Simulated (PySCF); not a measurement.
Homolysis of single bonds, series Al CH3-OH. All species are isolated molecules in the gas phase. One relaxed conformer stands for each flexible species; it need not be the lowest. Strings in code marks are SMILES.

The four lowest singlet excitations (Tamm–Dancoff). Computed with r2SCAN-D4/def2-TZVP (PySCF). Excitations are Tamm–Dancoff values on a coarser integration grid. The basis has no diffuse functions, so Rydberg states are missing or too high.

| state | energy (eV) | wavelength (nm) | oscillator strength |
|---|---|---|---|
| S1 | 7.09 | 175 | 0.000 |
| S2 | 7.37 | 168 | 0.042 |
| S3 | 7.45 | 167 | 0.162 |
| S4 | 7.60 | 163 | 0.041 |

Identify which member gives these states.
A. `[CH3][Al]([CH3])[CH3]`
B. `[OH][Al]([OH])[OH]`
C. `[CH3][Al]([OH])[OH]` (O–Al–O–H torsion 1°, O–Al–O–H torsion -1°)
D. `[CH3][Al]([CH3])[OH]` (C–Al–O–H torsion 179°)

C, `[CH3][Al]([OH])[OH]` (O–Al–O–H torsion 1°, O–Al–O–H torsion -1°)
